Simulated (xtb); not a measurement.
xtb input:

```bash
xtb mol.xyz --gfn 2 --ohess tight --chrg -1 --uhf 1
```
mol.xyz:
```
3

Ga    -0.87502614    -0.84208288    -0.79664909
O      0.14578574     0.15723458     0.15980608
H      0.71670365     0.75164403     0.68037048
```

Task: What final total energy does it print?

Result: -5.88094 Eh (GFN2-xTB). The optimisation of this doublet GaOH⁻ anion stays at a nearly linear geometry, where the Hessian gives an imaginary bending frequency (127i cm⁻¹), so this is the energy of a saddle point, not of a minimum.
